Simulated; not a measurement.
Reactions of `C[O][Al]([CH3])[F]`.

Isolated molecules relaxed with PBE0-D4/def2-TZVP; ΔE leaves out vibrations. CCSD(T)/CBS is the MP2 limit (def2-TZVPP, def2-QZVPP) plus CCSD(T) − MP2 in def2-TZVPP, frozen cores. This one scheme is used for every species. Functionals use def2-TZVPP. def2 core potentials past Kr. For Ge, I outer-core shells are correlated without core-valence functions, which leaves a few kJ/mol of doubt a bond. Scalar relativity is left out up to krypton. Each species was taken in one conformer, which may not be the lowest.

```tsv
reaction	ωB97X-V (kJ/mol)	HF/CBS(def2) (kJ/mol)	PBE0-D4 (kJ/mol)	CCSD(T)/CBS(def2) (kJ/mol)
`C[O][Al]([CH3])[F]` + `O[SiH](O)C[SiH](O)F` → `C[O][Al]([CH3])[OH]` + `O[SiH](O)C[SiH](F)F`	30	24	30	29
`C[O][Al]([CH3])[F]` + `O[SiH3]` → `C[O][Al]([F])[O][SiH3]` + CH₄	-149	-174	-143	-153
`C[O][Al]([CH3])[F]` + HCl → `C[O][Al]([F])[Cl]` + CH₄	-153	-171	-151	-155
`C[O][Al]([CH3])[F]` + `[SiH3]S` → `[CH3][Al]([F])[S][SiH3]` + CH₃OH	18	30	9	15
`C[O][Al]([CH3])[F]` + `O[SiH](F)[NH][GeH3]` → `C[N]([GeH3])[SiH](O)F` + `[CH3][Al]([OH])[F]`	-18	-1	-20	-23
`C[O][Al]([CH3])[F]` + `[AlH2][I]` → `[CH3][Al]([F])[I]` + `C[O][AlH2]`	3	6	4	3
`C[O][Al]([CH3])[F]` + `O[SiH](F)O[SiH2]F` → `CO[SiH](F)O[SiH2]F` + `C[O][AlH][F]`	96	88	104	105
`C[O][Al]([CH3])[F]` + `[F][Ge][SH]` → `C[S][Ge][F]` + `[CH3][Al]([OH])[F]`	-44	-28	-49	-51
`C[O][Al]([CH3])[F]` + `[OH][Ge][F]` → `C[O][Ge][F]` + `C[O][AlH][F]`	97	88	103	103
```

Largest T1 diagnostic: 0.015, for `C[O][Ge][F]`.

Wall-clock times of runs on species here (2 to 14 atoms): PBE0-D4/def2-TZVPP single point (25 runs), 0.2 to 12 s each on 2 to 4 threads, plus one NVIDIA H100 GPU for 5 of the runs; PBE0-D4/def2-TZVP vibrational analysis (19 runs), 1.5 s to 2.8 min each on 2 to 4 threads, plus one NVIDIA H100 GPU for one of the runs. They ran on various AMD EPYC, Arm Neoverse and Intel Xeon processors (where recorded). Some hosts and some GPUs were shared with other jobs. The program was a development build.
